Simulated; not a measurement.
Rn2+, 84 electrons, occupied as [Hg] 6p4 (the NIST ground configuration). Method: Dirac Kohn-Sham, BLYP, spin-unpolarised, spherical densities, finite nucleus; open shells fill j = l - 1/2 first; Fermi nuclear charge, rms radius 5.6915 fm; computed with a radial shooting solver on a logarithmic mesh with Libxc functionals.

X-ray form factor f0, the Fourier transform of the density (f0(0) = 84):

sin(theta)/lambda (1/angstrom),f0 (electrons)
0.05,83.003
0.1,80.293
0.15,76.531
0.2,72.386
0.25,68.297
0.3,64.454
0.4,57.606
0.5,51.710
0.6,46.628
0.8,38.531
1,32.378
1.25,26.325
1.5,21.704
2,16.165

The calculation behind this needed 0.16 s of wall time on one thread (processor not recorded).
